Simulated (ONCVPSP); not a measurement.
## How hard is this protactinium (Pa) ONCV potential?

```
Element                 : protactinium (Pa)
Generator               : ONCVPSP 4.0.1
Type                    : optimised norm-conserving Vanderbilt (ONCV)
Functional              : LDA (Perdew-Zunger)
Relativity              : scalar-relativistic
Frozen core             : [Xe] 4f14 5d10
Valence charge          : 13
Reference configuration : 5f2 6s2 6p6 6d1 7s2
Partial waves           : 6s+7s: rc 2.25 bohr, ncon 3, nbas 7, qcut 4.8 1/bohr, 2 projectors; 6p: rc 2.65 bohr, ncon 4, nbas 7, qcut 5.7 1/bohr, 2 projectors, debl 3.1 Ha; 6d: rc 3.60 bohr, ncon 4, nbas 9, qcut 3.5 1/bohr, 3 projectors, debl 0.5 Ha; 5f: rc 1.85 bohr, ncon 3, nbas 8, qcut 9.2 1/bohr, 1 projector
Local potential         : polynomial inside 1.45 bohr (lpopt 5, dvloc0 4 Ha)
Core correction         : Teter function, fcfact 4, rcfact 1.2
```

Problem. For each optimised wave give the share of its norm inside rc, the residual kinetic energy above qcut (Ha) and the cutoffs (Ha) for errors of 10, 1, 0.1 and 0.01 mHa per electron.

Solution.

```csv
wave,norm inside rc,residual KE,10 mHa,1 mHa,0.1 mHa,0.01 mHa
6s,0.929,1.9e-05,6.5,8.6,10.4,19.1
7s,0.062,1.6e-05,5.1,8.2,10.2,12.4
6p,0.892,1.1e-07,3.8,8.9,11.3,13.1
p projector 2,0.164,6.1e-06,8.0,11.8,14.0,16.6
6d,0.654,5.1e-06,3.0,4.2,5.0,5.9
d projector 2,0.274,1.1e-05,3.5,4.7,5.4,6.2
d projector 3,0.241,4.5e-05,3.8,4.9,5.8,7.4
5f,0.711,9.3e-07,26.7,31.9,36.0,39.0
```

The occupied waves need 32 Ha and 36 Ha for 1 and 0.1 mHa. Note: no bound ghost flagged; GHOST(+) flagged for s at 24.1 eV, p at 130.2 eV. 1 of 4 tests not solved or not reliable.

The ONCVPSP run behind this took 8.6 s (wall time) on one thread (processor not recorded).
